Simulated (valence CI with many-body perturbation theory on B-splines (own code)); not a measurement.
**Rf41+: what the settings do**

Calculated by relativistic CI+MBPT: three valence electrons over a frozen Dirac-Fock core [Kr] 4d10 4f14, radial functions for each j: 6 s, 6 p, 5 d, 3 f, 1 g, with the one-electron correlation potential Σ1, the two-electron term Σ2, the three-electron term Σ3, Breit, model QED; selected CI, second order for the rest, scaled by the run's own slope (own B-spline code, finite nucleus).

No measured spectrum was set against this ion. As an estimate, large intervals hold to a few tenths of a per cent, small ones and those within an open d or f shell to about a per cent. The list stops below the first excitations out of the core. The start configuration was taken from a lighter ion of the sequence.

The reference run has the lowest level (5s^2 5p1/2) J=1/2 and an ionisation energy of 1709.84 eV. Its largest variational space holds 1837 state functions.

Levels are named by their leading jj configuration (3d3/2^4 stands for four electrons in 3d with j = 3/2), which in mixed levels can hold well under half, so a name can repeat and another be missing. Letters in brackets count levels of one name in rising energy.

Changed runs:
A. Davidson tolerance 2e-05 → 0.001
B. hole-hole ladder in Σ2 on → off; highest l with Σ1, explicit Σ2 and valence Breit (higher l get mean screening factors) 3 → 2
C. cutoff of virtual states (hartree) 21632 → 12960
D. scale of Σ1 1 → 2 (bad on purpose)

Excitation energies of the reference run in cm⁻¹, and shifts in cm⁻¹:

```csv
Level,Reference,A,B,C,D
(5s 5p1/2^2) J=1/2,759348,0,-25,+4.8,-403
(5s^2 5p3/2) J=3/2,1332190,0,-54,-14,+7385
(5s 5p1/2 5p3/2) J=3/2 [a],2004240,0,-240,-9.3,+6919
(5s 5p1/2 5p3/2) J=5/2,2059230,0,-147,-9.3,+6969
(5s 5p1/2 5p3/2) J=3/2 [b],2127160,0,-84,-9.5,+7019
(5s 5p1/2 5p3/2) J=1/2,2132680,0,-72,-9.2,+6969
Ionisation energy (eV),1709.84,0,-0.024,-0.0029,+3.40
```

No effect on these energies: A.

Time and hardware: 5 timed runs behind this needed 84 s to 1.8 min of wall time each (median 1.7 min), on one thread of Arm Neoverse N1. The hosts were shared, so the times are rough.
